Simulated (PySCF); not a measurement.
Excitations are Tamm–Dancoff values on a coarser integration grid. The basis has no diffuse functions, so Rydberg states are missing or too high.

Z-matrix (Å, degrees):
```
Si
O 1 1.7248
Si 2 1.6465 1 98.71
H 1 1.4809 2 108.91 3 106.87
H 1 1.4810 4 108.25 2 -116.58
H 3 1.4901 2 110.18 1 -173.63
Si 3 2.2437 6 148.41 2 154.24
H 7 1.4962 3 105.85 6 80.21
```
Charge 0, multiplicity 1.

What is the computed T1 excitation (TDA), total energy, HOMO, HOMO–LUMO gap and LUMO (B3LYP-D3(BJ)/def2-TZVP run with PySCF 2.14.0)?


- T1 excitation (TDA): 1.71 eV
- total energy: -946.2489 Ha
- HOMO: -6.04 eV
- HOMO–LUMO gap: 3.44 eV
- LUMO: -2.60 eV
